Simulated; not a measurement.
Species: Cr2+. Configuration: [Ne] 3p6 3d4 4p2 (not the ground configuration).

All-electron calculation, scalar-relativistic Kohn-Sham, r2SCAN, spin-polarised, spherical densities, finite nucleus; open shells are filled with parallel spins first; meta-GGA in the generalised Kohn-Sham scheme; Fermi nuclear charge, rms radius 3.6452 fm. Program: a radial shooting solver on a logarithmic mesh with Libxc functionals.

Energy parts (Ry):
part                       energy
total                 -2086.88017
kinetic                2108.09749
electron-nucleus      -4920.18862
Hartree                 819.67249
exchange-correlation    -94.46152

Orbitals (lengths in bohr, moments of r in powers of bohr; r(max) is where P^2 peaks; r(90%) holds 90 % of the orbital's charge):
orbital,occ.,eigenvalue (Ry),r(max),<1/r>,r(90%)
1s up,1,-437.4386,0.04161,23.88,0.113
1s down,1,-437.4294,0.04161,23.88,0.113
2s up,1,-53.04868,0.2432,5.066,0.454
2s down,1,-52.85188,0.2429,5.079,0.452
2p up,3,-45.02969,0.1977,4.953,0.426
2p down,3,-44.86969,0.1975,4.965,0.424
3s up,0,-8.74355,0.7655,1.619,1.29
3s down,0,-8.22850,0.7697,1.597,1.31
3p up,3,-6.50081,0.7804,1.499,1.39
3p down,3,-5.98968,0.7862,1.478,1.41
3d up,4,-3.03568,0.7619,1.238,1.68
3d down,0,-2.51460,0.7735,1.219,1.72
4p up,2,-1.40715,2.431,0.4795,3.97
4d up,0,-0.73177,3.181,0.3661,5.36

The highest occupied level is 4p up at -19.145 eV. The configuration is held as typed, so some empty levels lie below it. The spin density at the nucleus is -2.666 e/bohr^3 (1s -0.197, 2s -2.469).

Cost: the calculation behind this took 0.18 s of wall time on one thread (processor not recorded).
